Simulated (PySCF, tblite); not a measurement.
Isomers of C8H13ClSi, one GFN2-xTB conformer each. Single-point energies are computed at PBE0/pcSseg-1 (PySCF, gas phase, no added dispersion term), electronic only.

```
                              SMILES  GFN2-xTB relative energy (kcal/mol)
      C#C[C@@H](CC)[Si@@H](Cl)C(=C)C                                 28.6
          C=CC[C@@H]1C=CCC[Si@@H]1Cl                                  0.0
          ClC[SiH2]C1=C[C@@H]1C1CCC1                                 59.3
        C#C[SiH2][C@@H]1CCCC[C@H]1Cl                                 24.7
C=CC[C@@H]1C=C[C@@H](Cl)[C@H]1[SiH3]                                 17.5
```

Conformers: `[CH:1]#[C:2][C@@H:3]([CH2:4][CH3:5])[Si@@H:6]([Cl:7])[C:8](=[CH2:9])[CH3:10]` with C2–C3–C4–C5 -65°, C2–C3–Si6–Cl7 171°, C3–Si6–C8–C9 -110°; `[CH2:1]=[CH:2][CH2:3][C@@H:4]1[CH:5]=[CH:6][CH2:7][CH2:8][Si@@H:9]1[Cl:10]` with C1–C2–C3–C4 110°, C2–C3–C4–C5 -174°, C3–C4–C5–C6 -136°, C5–C6–C7–C8 -26°, C6–C7–C8–Si9 52°, C7–C8–Si9–Cl10 65°; `[Cl:1][CH2:2][SiH2:3][C:4]1=[CH:5][C@@H:6]1[CH:7]1[CH2:8][CH2:9][CH2:10]1` with Cl1–C2–Si3–C4 180°, C2–Si3–C4–C5 -126°, C5–C6–C7–C8 -29°, C4–C5–C6–C7 105°, C6–C7–C8–C9 -128°, C7–C8–C9–C10 10°, C8–C9–C10–C7 -10°; `[CH:1]#[C:2][SiH2:3][C@@H:4]1[CH2:5][CH2:6][CH2:7][CH2:8][C@H:9]1[Cl:10]` with C2–Si3–C4–C5 -62°, Si3–C4–C5–C6 -71°, C4–C5–C6–C7 -57°, C5–C6–C7–C8 57°, C6–C7–C8–C9 -56°; `[CH2:1]=[CH:2][CH2:3][C@@H:4]1[CH:5]=[CH:6][C@@H:7]([Cl:8])[C@H:9]1[SiH3:10]` with C1–C2–C3–C4 124°, C2–C3–C4–C5 58°, C3–C4–C5–C6 -135°, C5–C6–C7–Cl8 -105°, C6–C7–C9–Si10 -146°, C3–C4–C9–C7 143°.

Task: What does PBE0/pcSseg-1 give for the same structures?

Result: 
```
                              SMILES  PBE0/pcSseg-1 E (Eh)  PBE0/pcSseg-1 (kcal/mol)  GFN2-xTB (kcal/mol)  point group
          C=CC[C@@H]1C=CCC[Si@@H]1Cl           -1061.66584                       0.0                  0.0           C1
      C#C[C@@H](CC)[Si@@H](Cl)C(=C)C           -1061.61537                      31.7                 28.6           C1
        C#C[SiH2][C@@H]1CCCC[C@H]1Cl           -1061.59943                      41.7                 24.7           C1
C=CC[C@@H]1C=C[C@@H](Cl)[C@H]1[SiH3]           -1061.59594                      43.9                 17.5           C1
          ClC[SiH2]C1=C[C@@H]1C1CCC1           -1061.53592                      81.5                 59.3           C1
```

Both levels put the same isomer lowest; measured from each level's own lowest isomer, the values differ by up to 26.4 kcal/mol (C=CC[C@@H]1C=C[C@@H](Cl)[C@H]1[SiH3]: 17.5 against 43.9). As drawn, the highest has a three-membered ring and a four-membered ring, which the lowest lacks. Neighbours under 2.5 kcal/mol apart (C#C[SiH2][C@@H]1CCCC[C@H]1Cl and C=CC[C@@H]1C=C[C@@H](Cl)[C@H]1[SiH3]) can change places with a better method, another conformer or zero-point energy.

Task: Which frontier levels, dipoles and rotational constants go with these structures?

Result: 
| SMILES | HOMO (eV, PBE0/pcSseg-1) | LUMO (eV) | dipole (D) | A, B, C (MHz) |
| --- | --- | --- | --- | --- |
| C=CC[C@@H]1C=CCC[Si@@H]1Cl | -7.13 | 0.27 | 1.69 | 1365, 737.7, 570.2 |
| C#C[C@@H](CC)[Si@@H](Cl)C(=C)C | -7.36 | -0.32 | 1.56 | 1061, 753.1, 576.3 |
| C#C[SiH2][C@@H]1CCCC[C@H]1Cl | -8.03 | -0.15 | 1.80 | 1631, 587.0, 537.1 |
| C=CC[C@@H]1C=C[C@@H](Cl)[C@H]1[SiH3] | -7.54 | -0.39 | 2.31 | 1519, 683.0, 543.5 |
| ClC[SiH2]C1=C[C@@H]1C1CCC1 | -7.31 | -0.95 | 2.47 | 1765, 440.5, 397.6 |

Task: What happens when harmonic zero-point energies from GFN2-xTB frequencies are added?

Result: 
```tsv
SMILES	ZPE (kcal/mol)	electronic (kcal/mol)	with ZPE (kcal/mol)
C=CC[C@@H]1C=CCC[Si@@H]1Cl	116.3	0.0	0.0
C#C[C@@H](CC)[Si@@H](Cl)C(=C)C	113.7	31.7	29.0
C#C[SiH2][C@@H]1CCCC[C@H]1Cl	115.2	41.7	40.5
C=CC[C@@H]1C=C[C@@H](Cl)[C@H]1[SiH3]	112.5	43.9	40.1
ClC[SiH2]C1=C[C@@H]1C1CCC1	113.6	81.5	78.8
```

The zero-point energies span 3.8 kcal/mol. The lowest isomer stays, but the order above it changes.

Wall-clock times with 23 atoms in the input: PBE0/pcSseg-1 NMR shielding in PySCF (5 runs), 2 to 3.3 min each. They ran on one thread of various AMD EPYC, Arm Neoverse and Intel Xeon processors. Each time covers all that its run computed. The hosts were shared with other jobs, which can slow a run.
